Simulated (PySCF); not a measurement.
Al2(mu-H)2(H)4 (Al2H6), SMILES [AlH3].[AlH3] (of the two monomers; the molecule is their bridged dimer), neutral, multiplicity 1.

Coordinates come from a PBE0-D3(BJ)/def2-TZVP optimisation. The isomer is the one that the SMILES or the coordinates give; other isomers of the formula were not compared.

Method: TDA-M06-2X/def2-SVPD run with PySCF.

Vertical excitations.  State labels are in the subgroup D2h.

Question: Give excitation energies, oscillator strengths and character. (Estimate from the structure and the level; the computed values follow.)

Answer: 
```tsv
state	symmetry	energy (eV)	λ (nm)	f	main pairs
S1	B1g	6.44	192	0.000	HOMO→LUMO 93 %
S2	Au	6.79	183	0.000	HOMO−1→LUMO 88 %
S3	B2g	7.10	175	0.000	HOMO−2→LUMO 95 %
S4	B3g	7.79	159	0.000	HOMO→LUMO+1 67 %, HOMO→LUMO+3 22 %
S5	B2u	7.90	157	0.039	HOMO→LUMO+2 46 %, HOMO−1→LUMO+1 22 %, HOMO−2→LUMO+4 13 %, HOMO−1→LUMO+3 10 %
S6	B1u	8.02	155	0.027	HOMO−3→LUMO 70 %, HOMO→LUMO+4 26 %
S7	B3g	8.06	154	0.000	HOMO→LUMO+3 68 %, HOMO→LUMO+1 22 %
S8	B2u	8.18	152	0.237	HOMO−2→LUMO+4 31 %, HOMO→LUMO+2 28 %, HOMO−1→LUMO+3 19 %, HOMO→LUMO+5 17 %
S9	B1u	8.32	149	0.273	HOMO→LUMO+4 57 %, HOMO−3→LUMO 22 %, HOMO−2→LUMO+2 9 %
S10	Ag	8.38	148	0.000	HOMO−2→LUMO+1 72 %, HOMO−2→LUMO+3 13 %
T1	B1g	6.08	204	0	HOMO→LUMO 89 %
T2	Au	6.40	194	0	HOMO−1→LUMO 83 %, HOMO→LUMO+6 14 %
T3	B2g	6.65	187	0	HOMO−2→LUMO 91 %
T4	B1u	6.99	177	0	HOMO−3→LUMO 91 %
```
Triplets are in the Tamm–Dancoff approximation.
